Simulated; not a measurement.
Total energies of Au(CO)Cl (AuCClO) from the program at PBE-D4/def2-TZVPD, gas phase (1 Eh = 27.2114 eV = 2625.5 kJ/mol). The reference geometry is relaxed at PBE-D4/def2-TZVP.

```xyz
4

Au    0.5034    0.3951   -0.1947
C    -0.9110   -0.7195    0.3535
O    -1.7717   -1.3964    0.6872
Cl    2.1794    1.7208   -0.8461
```

```json
{"state": "charge 0 singlet", "geometry": "reference", "energy (Eh)": "-709.14587"}
{"state": "charge -1 doublet", "geometry": "reference", "energy (Eh)": "-709.16115"}
{"state": "free Au atom (doublet)", "geometry": "–", "energy (Eh)": "-135.74601"}
{"state": "free C atom (triplet)", "geometry": "–", "energy (Eh)": "-37.79605"}
{"state": "free O atom (triplet)", "geometry": "–", "energy (Eh)": "-75.01069"}
{"state": "free Cl atom (doublet)", "geometry": "–", "energy (Eh)": "-459.95933"}
```

In the def2 sets Au takes a core potential; there is no spin–orbit coupling.

(1) Work out the vertical electron affinity, to the doublet.

(2) What is the binding energy per atom against free atoms?

(1) E(charge 0 singlet) − E(charge -1 doublet) = -709.14587 − (-709.16115) = 0.01528 Eh = 0.42 eV.

(2) Atoms: 1 × (-135.74601) + 1 × (-37.79605) + 1 × (-75.01069) + 1 × (-459.95933) = -708.51208 Eh. Binding: -708.51208 − (-709.14587) = 0.63379 Eh = 17.25 eV, or 4.31 eV for each of 4 atoms (no zero-point energy, no counterpoise term).

At PBE-D4/def2-TZVPD the highest occupied level of the charge -1 doublet lies above zero (up to 2.34 eV). By energy differences its removal costs 0.42 eV (vertical, to the charge 0 singlet, at PBE-D4/def2-TZVPD); a positive level beside a positive removal energy at the same level points to self-interaction error. At PBE-D4/def2-TZVPD the gap within one spin of the charge -1 doublet nearly closes, so an electron or hole may be smeared out by delocalisation error.

Run times: of two timed runs behind this (PBE-D4/def2-TZVPD single point; inputs of 4 atoms), the shorter needed 0.9 s of wall time and the longer 6.5 s, on 4 threads of Intel Xeon Platinum 8581C. Launch command: `dft run in.yaml --threads 4 --pin off --events-out ev --progress --plain --max-ram 3916MiB`. The hosts were shared with other jobs. The program was a development build.
